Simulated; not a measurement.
Values are calculated unless marked as measured or tabulated.
Question: Valence configurations of Pu IV (all share [Rn]). Code: a radial shooting solver on a logarithmic mesh with Libxc functionals. Model: scalar-relativistic Kohn-Sham, PBE, spin-unpolarised, spherical densities, point nucleus. Order these by energy: 5f2 6d2 7s1; 5f3 7p2; 5f2.5 6d1.5 7s1; 5f2 6d1 7p2; 5f3 6d1 7p1; 5f3 6d2; 5f4 7s1; 5f5; 5f3.5 6d1.5; 5f4.5 7p0.5.

Answer: From the lowest, in eV above it: 5f5 0.000; 5f4.5 7p0.5 6.544; 5f4 7s1 7.693; 5f3.5 6d1.5 11.146; 5f3 6d2 16.132; 5f2.5 6d1.5 7s1 23.652; 5f3 6d1 7p1 24.623; 5f2 6d2 7s1 30.350; 5f3 7p2 33.970; 5f2 6d1 7p2 48.036. NIST lists [Rn] 5f5 as the ground configuration; this level of theory agrees among the configurations tried. The energies are those of spherical spin-averaged densities, not of single terms.

Time and hardware: 10 timed runs behind this needed 0.14 to 0.18 s of wall time each (median 0.15 s), on one thread (processor not recorded).
